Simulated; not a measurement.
K+, configuration [He] 2s2 2p5.5 3s2 3p6 4f0.5 (fractional occupations, a model configuration). Method: Dirac Kohn-Sham, LDA (Slater exchange, VWN5 correlation), spin-unpolarised, spherical densities, finite nucleus; open shells fill j = l - 1/2 first; Fermi nuclear charge, rms radius 3.4349 fm; computed with a radial shooting solver on a logarithmic mesh with Libxc functionals.

Normalised radial functions P(r) = r R(r) (large component), r in bohr:

r	3p3/2
0.004138	0.0012
0.005608	0.0022
0.00754	0.0040
0.01022	0.0071
0.01374	0.0124
0.01862	0.0217
0.02503	0.0369
0.03393	0.0622
0.04562	0.1008
0.06182	0.1593
0.08378	0.2390
0.1126	0.3316
0.1527	0.4213
0.2053	0.4631
0.2782	0.4010
0.374	0.1907
0.5069	-0.1728
0.6815	-0.5747
0.9236	-0.8664
1.242	-0.9005
1.683	-0.6924
2.263	-0.3968
3.066	-0.1553
4.123	-0.0396
5.587	-0.0054
7.512	-0.0004
10.18	0.0000
13.69	0.0000
18.55	0.0000
24.94	0.0000
33.8	0.0000

3p3/2: eigenvalue -31.922 eV, 1 radial node at r = 0.444 bohr, <r> = 1.35 bohr, 90 % of the charge inside 2.09 bohr.

Cost: the calculation behind this needed 0.06 s (wall time) on one thread of Arm Neoverse V2. The host was shared with other jobs.
